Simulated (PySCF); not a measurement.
**Orbital picture of HAt**

PBE0 at R = 1.705 Å; basis H cc-pVTZ, At cc-pVTZ-PP with ECP60; scalar-relativistic core potentials; PySCF 2.14. State: ¹Σ⁺ (singlet), closed shell. Only the outer orbitals are listed, counted within each symmetry, core potentials removing the inner ones.

| orbital | occ. | ε (eV) | on H (%) | main shells (%) |
| --- | --- | --- | --- | --- |
| 4σ | 2 | -21.40 | 5 | 94 At s |
| 5σ | 2 | -11.10 | 40 | 54 At p, 40 H s |
| 3π | 2 | -7.51 | 1 | 99 At p |
| 3π | 2 | -7.51 | 1 | 99 At p |
| 6σ | 0 | -1.02 | 56 | 57 H s, 42 At p |
| 7σ | 0 | 3.29 | 6 | 78 At s, 14 At d |
| 8σ | 0 | 5.72 | 75 | 74 H s, 17 At s, 8 At d |

Problem. Which are the highest filled and the lowest empty level, where do they sit, and how wide is the gap?

Solution. Highest filled 3π at -7.51 eV (in %: 99 At p); lowest empty 6σ at -1.02 eV (in %: 57 H s, 42 At p); the gap at PBE0 is 6.49 eV.

- bond order (Mayer): 1.03
- ⟨S²⟩: 0.000
- charge on H (Mulliken, basis-dependent): 0.06
- charge on H (Löwdin, basis-dependent): -0.15
- dipole moment (positive dipole means H(−)At(+)): -0.13 D
- polarisability along the bond: 38.0 bohr³
- polarisability across the bond: 32.5 bohr³

These are scalar-relativistic numbers at best; spin–orbit coupling would shift them, the dissociation energy most.
